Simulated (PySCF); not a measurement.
Magnetic shielding above rings: a mixed set.

Probes without a nucleus sit at each ring's centroid and 1 Å off its mean plane on both sides; NICS is minus the shielding there, NICSzz its component along the normal. Level: GIAO PBE0/pcSseg-1 (PySCF, non-relativistic, gas phase) on the GFN2-xTB geometries, one conformer each. Atom numbers follow the mapped SMILES.

Question: Order these rings by mean NICS(1)zz, lowest (most negative) first (ppm).
A. ring C2–C3–C4–O5–C6 in `[CH3:1][C:2]1=[CH:3][CH2:4][O:5][C@:6]1([F:7])[CH2:8][F:9]`
B. ring C3–O5–Si6–O7–C8–C9 in `[CH2:1]=[CH:2][C@@:3]1([CH3:4])[O:5][SiH2:6][O:7][CH2:8][C@@H:9]1[F:10]`
C. ring C2–P3–C4–P6–C7–P10 in `[CH3:1][c:2]1[p:3][c:4]([F:5])[p:6][c:7]([C:8]#[N:9])[p:10]1`
D. ring Si4–C6–C7–O8–C9–C10 in `[CH2:1]=[CH:2][O:3][Si:4]1([F:5])[CH2:6][CH2:7][O:8][CH2:9][CH2:10]1`
E. ring P4–C5–C6 in `[CH2:1]=[CH:2][CH2:3][P:4]1[CH:5]=[C:6]1[F:7]`
F. ring C4–C5–C6 in `[CH3:1][P@:2](=[S:3])([CH:4]1[CH2:5][CH2:6]1)[C:7]([F:8])([F:9])[F:10]`

Answer: F (-23.9), C (-22.3), E (-13.1), A (-5.6), B (-0.3), D (3.0).

```csv
SMILES,ring,NICS(0),NICS(1),NICS(1)zz,HOMA,rms pucker (Å),ring atoms with four or more neighbours
C[P@](=S)(C1CC1)C(F)(F)F,3-membered carbocycle; formal bonds all single,-43.4,-8.9,-23.9,–,0.00,3
Cc1pc(F)pc(C#N)p1,6-membered ring with 3 P; formal bonds all aromatic,-7.8,-9.9,-22.3,0.74,0.00,0
C=CCP1C=C1F,"3-membered ring with P; formal bonds 1 double, 2 single",-25.8,-6.3,-13.1,-1.15,0.00,0
CC1=CCO[C@]1(F)CF,"5-membered ring with O; formal bonds 1 double, 4 single",-5.1,-3.9,-5.6,–,0.05,2
C=C[C@@]1(C)O[SiH2]OC[C@@H]1F,6-membered ring with 2 O and Si; formal bonds all single,-1.7,-1.8,-0.3,–,0.23,4
C=CO[Si]1(F)CCOCC1,6-membered ring with O and Si; formal bonds all single,-1.8,-1.7,3.0,–,0.23,5
```

NICS(0) gives another order. The isotropic NICS(1) gives another order. HOMA uses Krygowski's 1993 parameters; it is left out where a ring has a four-coordinate atom, a triple bond, no multiple bond or a kind of bond without parameters. NICS(1) and NICS(1)zz are means over the two faces.

Run times: 6 timed runs behind this (PBE0/pcSseg-1 NMR shielding; inputs of 13 to 21 atoms) took 34 s to 2.8 min of wall time each (median 85 s), on one thread of Arm Neoverse N1 or Arm Neoverse V1 (where recorded). Some hosts were shared, so the times are rough.
